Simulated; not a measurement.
Reaction (redistribution): `[SeH][SiH]1BS1` + `CC[SiH2]C` → `CC[SiH2][SeH]` + `C[SiH]1BS1`

Gas-phase electronic energies from the program, PBE0-D4/def2-TZVP geometries. CCSD(T)/CBS is the MP2 limit (def2-TZVPP, def2-QZVPP) plus CCSD(T) − MP2 in def2-TZVPP, frozen cores. Functionals use def2-TZVPP. B3LYP here is the variant with VWN-RPA as its local correlation; programs differ in this. For Se outer-core shells are correlated without core-valence functions, which leaves a few kJ/mol of doubt a bond. Scalar relativity is left out up to krypton. One conformer a species, not always the lowest.

Q: Is it downhill or uphill in electronic energy at CCSD(T)/CBS, and by how much? (Best estimate.)

A: Computed: Downhill: ΔE = -4.4 kJ/mol.

Q: What do these levels give: PBE-D4, PBE0-D4, ωB97M-V, PBE, PBE0, B3LYP, HF/def2-TZVPP, SCS-MP2/def2-TZVPP, HF/def2-QZVPP, SCS-MP2/def2-QZVPP, HF/CBS(def2), MP2/CBS(def2)? (Best estimate.)

A: Computed: PBE-D4 -2.2, PBE0-D4 -3.9, ωB97M-V -5.0, PBE -2.3, PBE0 -3.9, B3LYP -3.0, HF/def2-TZVPP -7.2, SCS-MP2/def2-TZVPP -3.7, HF/def2-QZVPP -7.3, SCS-MP2/def2-QZVPP -4.2, HF/CBS(def2) -7.3, MP2/CBS(def2) -4.5 kJ/mol.

Largest T1 diagnostic among the species: 0.015.

In def2-TZVPP, CCSD(T) changes the Hartree–Fock value by +3.5 kJ/mol (the triples alone add +0.9 kJ/mol) and MP2 changes it by +3.5 kJ/mol.

Wall-clock times of runs on species here (7 to 14 atoms): PBE-D4/def2-TZVPP single point (4 runs), 1.8 to 3.2 s each; PBE0-D4/def2-TZVP vibrational analysis (3 runs), 1.9 to 2.3 min each. They ran on 2 to 4 threads of Arm Neoverse V2 or Intel Xeon Platinum 8488C. The hosts were shared with other jobs. The program was a development build.
